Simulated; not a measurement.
A nudged elastic band was laid between two geometries of C2H8BN + CH4 (17 atoms, charge 0, multiplicity 1).

Computed with an electronic-structure code, RKS BHLYP/6-31G.

```yaml
movable_images: 7
climbing_image: yes
spring: 5.0 eV/Å²
optimiser: quadratic models (default)
start_path: through a guess of the saddle point
force_threshold: 0.03 eV/Å
iteration_limit: 60
end_points: relaxed
```

Image 0:

```xyz
17
Properties=species:S:1:pos:R:3
B -1.605 0.015 0.270
N -0.781 0.655 -0.648
C -0.436 0.086 -1.946
C -0.190 1.967 -0.416
H -2.055 -1.051 0.006
H -1.845 0.546 1.305
H 1.099 -1.129 1.181
C 1.611 -1.793 1.871
H -0.898 -0.886 -2.055
H -0.782 0.731 -2.754
H 0.643 -0.025 -2.045
H 0.897 1.916 -0.467
H -0.526 2.681 -1.167
H -0.476 2.330 0.562
H 0.897 -2.188 2.586
H 2.062 -2.612 1.320
H 2.384 -1.243 2.398
```

Image 8:

```xyz
17
Properties=species:S:1:pos:R:3
B -0.509 -0.357 0.963
N 0.249 0.545 -0.233
C 0.349 -0.199 -1.510
C -0.438 1.844 -0.409
H -1.603 -0.580 0.493
H -0.568 0.417 1.893
H 1.181 0.709 0.127
C 0.370 -1.665 1.283
H 0.914 -1.107 -1.351
H -0.653 -0.463 -1.823
H 0.828 0.405 -2.276
H 0.048 2.443 -1.175
H -1.464 1.646 -0.694
H -0.438 2.370 0.536
H -0.071 -2.174 2.140
H 0.403 -2.398 0.473
H 1.403 -1.435 1.562
```

Q: What changes between the two ends?

A: Bonds broken: H7–C8. Bonds formed: B1–C8, N2–H7. C2H8BN + CH4 becomes C3H12BN.

Q: Give the energies along the band, and the barrier.

A: The run converged. The highest image is number 3 of 0 to 8, 64.1 kcal/mol above the first end and 52.1 kcal/mol above the last; the last end lies 12.0 kcal/mol above the first. The profile has 2 maxima (images 3, 5) with wells between them (image 4): this band takes more than one step, which may be the mechanism or a detour left from its start path. Neighbouring images differ by up to 2.4 eV, so the band resolves the path poorly. A vibrational analysis at the climbing image gives one clearly imaginary mode, 1671i cm⁻¹: a first-order saddle point. The orbitals stay closed-shell, which can raise the energy where a bond breaks towards radicals; this wasn't checked here. Limits of this set-up: no polarisation functions.

| image | path coordinate (Å) | energy (kcal/mol) | H7–C8 (Å) | B1–C8 (Å) | N2–H7 (Å) |
| --- | --- | --- | --- | --- | --- |
| 0 | 0.00 | 0.0 | 1.09 | 4.02 | 3.17 |
| 1 | 1.35 | 0.7 | 1.08 | 3.38 | 2.90 |
| 2 | 2.70 | 7.6 | 1.08 | 2.84 | 2.31 |
| 3 | 4.05 | 64.1 | 1.35 | 1.91 | 1.36 |
| 4 | 5.13 | 15.3 | 2.30 | 1.62 | 1.01 |
| 5 | 6.22 | 15.9 | 2.60 | 1.61 | 1.01 |
| 6 | 7.30 | 14.1 | 2.51 | 1.61 | 1.01 |
| 7 | 8.39 | 12.6 | 2.60 | 1.61 | 1.01 |
| 8 | 9.48 | 12.0 | 2.76 | 1.61 | 1.01 |

Q: What is the geometry of the highest image?

A: 
```xyz
17
Properties=species:S:1:pos:R:3
B -0.795 -0.454 0.694
N -0.031 0.356 -0.423
C -0.204 -0.077 -1.804
C 0.079 1.799 -0.255
H -1.463 -1.344 0.280
H -1.221 0.215 1.577
H 0.654 -0.451 0.427
C 0.719 -1.319 1.464
H -0.130 -1.157 -1.862
H -1.179 0.216 -2.199
H 0.567 0.356 -2.437
H 0.856 2.199 -0.902
H -0.859 2.305 -0.492
H 0.333 2.029 0.774
H 0.018 -1.790 2.147
H 1.231 -2.121 0.937
H 1.426 -0.762 2.074
```

Time of the run: 5.2 min on 1 thread of Intel(R) Xeon(R) 6975P-C (Granite Rapids), with other jobs on the host, peak memory 0.18 GiB.
